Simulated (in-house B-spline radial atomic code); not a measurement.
The outermost shell (largest non-relativistic mean radius) with and without relativity; Dirac values are averaged over j. Computed with a radial B-spline atomic code at the basis-set limit: non-relativistic Hartree-Fock and Dirac-Hartree-Fock, averages of the configuration (point nuclei without relativity, finite nuclei with it).

```json
{"ion": "Tl+", "configuration": "[Xe] 4f14 5d10 6s2", "outermost shell": "6s", "radius non-relativistic (bohr)": "2.8097", "radius Dirac (bohr)": "2.472", "radius change (%)": "-12.02", "level non-relativistic (eV)": "-15.942", "level Dirac (eV)": "-18.763", "spin-orbit splitting (eV)": "-"}
{"ion": "Pb+", "configuration": "[Xe] 4f14 5d10 6s2 6p1", "outermost shell": "6p", "radius non-relativistic (bohr)": "3.1439", "radius Dirac (bohr)": "3.0383", "radius change (%)": "-3.3584", "level non-relativistic (eV)": "-13.209", "level Dirac (eV)": "-13.402", "spin-orbit splitting (eV)": "1.758"}
{"ion": "Bi+", "configuration": "[Xe] 4f14 5d10 6s2 6p2", "outermost shell": "6p", "radius non-relativistic (bohr)": "2.9073", "radius Dirac (bohr)": "2.8111", "radius change (%)": "-3.3081", "level non-relativistic (eV)": "-14.879", "level Dirac (eV)": "-15.128", "spin-orbit splitting (eV)": "2.3384"}
{"ion": "Po+", "configuration": "[Xe] 4f14 5d10 6s2 6p3", "outermost shell": "?", "radius non-relativistic (bohr)": "?", "radius Dirac (bohr)": "?", "radius change (%)": "?", "level non-relativistic (eV)": "?", "level Dirac (eV)": "?", "spin-orbit splitting (eV)": "?"}
{"ion": "At+", "configuration": "[Xe] 4f14 5d10 6s2 6p4", "outermost shell": "?", "radius non-relativistic (bohr)": "?", "radius Dirac (bohr)": "?", "radius change (%)": "?", "level non-relativistic (eV)": "?", "level Dirac (eV)": "?", "spin-orbit splitting (eV)": "?"}
{"ion": "Rn+", "configuration": "[Xe] 4f14 5d10 6s2 6p5", "outermost shell": "6p", "radius non-relativistic (bohr)": "2.4235", "radius Dirac (bohr)": "2.3442", "radius change (%)": "-3.2744", "level non-relativistic (eV)": "-19.903", "level Dirac (eV)": "-20.354", "spin-orbit splitting (eV)": "4.4458"}
```

**Question.** Fill in the row of Po+.

**Answer.** outermost shell: 6p; radius non-relativistic (bohr): 2.7169; radius Dirac (bohr): 2.6278; radius change (%): -3.2804; level non-relativistic (eV): -16.544; level Dirac (eV): -16.853; spin-orbit splitting (eV): 2.9778.

**Question.** Fill in the row of At+.

**Answer.** outermost shell: 6p; radius non-relativistic (bohr): 2.5585; radius Dirac (bohr): 2.4749; radius change (%): -3.2704; level non-relativistic (eV): -18.215; level Dirac (eV): -18.592; spin-orbit splitting (eV): 3.6792.

**Question.** Which member changes most?

**Answer.** Thallium (Tl+): its 6s shell contracts by 12.0 %.

Cost: 12 timed runs behind this took 0.1 to 2.2 s of wall time each (median 0.92 s), on one thread (processor not recorded).
